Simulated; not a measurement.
The same path of BF2H2N + H2 (8 atoms, charge 0, multiplicity 1) was run twice with different band settings. Lost on the way: H7–H8. Made: B1–H7, N2–H8.

These are results of RKS PBE0-D4/def2-SVP, not measurements.

Relaxed end points:

```xyz
8
Properties=species:S:1:pos:R:3
B 0.085 -0.675 0.234
N 0.035 -0.272 1.570
H -0.829 -0.230 2.090
H 0.863 -0.018 2.090
F 1.238 -0.732 -0.423
F -1.018 -1.015 -0.422
H -0.406 3.124 1.032
H -0.307 2.372 1.100
```

```xyz
8
Properties=species:S:1:pos:R:3
B 0.064 0.351 0.061
N -0.133 0.343 1.725
H -0.378 -0.603 2.027
H 0.729 0.621 2.195
F 1.062 -0.577 -0.133
F -1.166 -0.066 -0.394
H 0.362 1.508 -0.217
H -0.881 0.978 2.006
```

Common settings: movable images 5; climbing image yes; optimiser quadratic models (default); start path through a guess of the saddle point; force threshold 0.03 eV/Å; iteration limit 60; end points relaxed.

| run | spring |
| --- | --- |
| 1 | 5.0 eV/Å² |
| 2 | 0.5 eV/Å² |

Problem. What does each run give, and how far can it be trusted?

Solution. Run 1: converged after 17 iterations, highest image 1.665 eV above the first end. Neighbouring images differ by up to 1.5 eV, so the band resolves the path poorly. A vibrational analysis at the climbing image gives one clearly imaginary mode, 1412i cm⁻¹: a first-order saddle point.
Run 2: converged after 19 iterations, highest image 1.665 eV above the first end. Neighbouring images differ by up to 1.5 eV, so the band resolves the path poorly. Another band between the same ends (5 images) ends at a top of the same energy, where a vibrational analysis finds 1 clearly imaginary mode.
The orbitals stay closed-shell, which can raise the energy where a bond breaks towards radicals; this wasn't checked here.

Wall times: PBE0-D4/def2-SVP relaxation (2 runs, 8 atoms), 35 to 45 s each; PBE0-D4/def2-SVP vibrational analysis, 60 s; PBE0-D4/def2-SVP path search (2 runs, 8 atoms), 2.7 to 3 min each. They ran on one thread of Arm Neoverse V2. Launch command: `dft run input.yaml --threads 1 --pin off --max-ram 2048MiB --backend cpu --events-out ev --progress --plain --runs-dir out`. This isn't a like-for-like benchmark. The hosts were shared, so the times are rough. The program was a development build.
